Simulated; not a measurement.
A series at Ge: from `N#[C][Ge]([F])([F])[F]`, ligands are replaced one by one, each step taking up HCl and setting free H–F; n counts the steps. PBE0-D4/def2-TZVP geometries.

```tsv
n	molecule	HOMO energy, ωB97M-V/def2-TZVPP (eV)
0	`N#[C][Ge]([F])([F])[F]`	?
1	`N#[C][Ge]([F])([F])[Cl]`	-12.96
2	`N#[C][Ge]([F])([Cl])[Cl]`	-12.52
3	`N#[C][Ge]([Cl])([Cl])[Cl]`	-12.22
```

Problem. By hand: fit a straight line y = ȳ + b (n − n̄) to the 3 given rows and predict n = 0.

Solution. n̄ = 2.000, ȳ = -12.567; Σ(n − n̄)(y − ȳ) = 0.740, Σ(n − n̄)² = 2.000, so b = 0.370 eV a step. Prediction: -12.567 + (0.370) × (-2.000) = -13.31 eV.

Problem. By hand: compare with the computed value, -13.67 eV, and give the steps along the whole series.

Solution. The line misses by -0.36 eV (computed minus predicted). Steps: 0.71, 0.44, 0.30 eV.

The steps shrink at each stage, from 0.71 to 0.30 eV, so the series is curved and an end member is harder to predict than an inner one. The highest orbital can change its character along such a series. The miss is 24.8 % of the series' range.

Wall times of runs on species here (6 atoms): PBE0-D4/def2-TZVPP single point (4 runs), 1.5 to 3.9 s each; PBE0-D4/def2-TZVP vibrational analysis (4 runs), 44 s to 2.1 min each. They ran on 4 threads of Arm Neoverse V2 or Intel Xeon 6975P-C (where recorded). Some hosts were shared, and the program was a development build.
